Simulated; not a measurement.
The plutonium ion Pu48+, configuration [Kr] 4d10. Calculated with a radial shooting solver on a logarithmic mesh with Libxc functionals: scalar-relativistic Kohn-Sham, LDA (Slater exchange, VWN5 correlation), spin-polarised, spherical densities, finite nucleus; Fermi nuclear charge, rms radius 5.8948 fm.

Normalised radial functions P(r) = r R(r), r in bohr:

```
   r/bohr * 3d, o 4s, + 4p (the largest magnitude, 2.83, reaches the edge; | marks zero, & curves that meet)
 0.000534                             & o
0.0007654                             &  o
 0.001097                             &  o
  0.00156                             &   o
 0.002236                             &    o
 0.003205                             *+    o
 0.004593                             *+    o
 0.006584                             * +   o
 0.009362                             *   &
  0.01342                             |&    +
  0.01923                          o  | *     +
  0.02757                     o       |    *   +
  0.03951                    o        |      +  *
  0.05664                          o  |+               *
  0.08053                     +       |       o               *
   0.1154                 +           |            o             *
   0.1654                           + o                    *
   0.2371           o                 |         *     +
   0.3399          o                  |  *               +
   0.4833                      o      *        +
   0.6927                            o*+
   0.9929                             &
```

3d: eigenvalue -6051.4 eV, 0 radial nodes, <r> = 0.133 bohr, 90 % of the charge inside 0.205 bohr. 4s: eigenvalue -3528.4 eV, 3 radial nodes at r = 0.0149, 0.0621, 0.166 bohr, <r> = 0.292 bohr, 90 % of the charge inside 0.414 bohr. 4p: eigenvalue -3131.2 eV, 2 radial nodes at r = 0.0586, 0.172 bohr, <r> = 0.308 bohr, 90 % of the charge inside 0.441 bohr.

Run time: the calculation behind this took 0.21 s of wall time on one thread (processor not recorded).
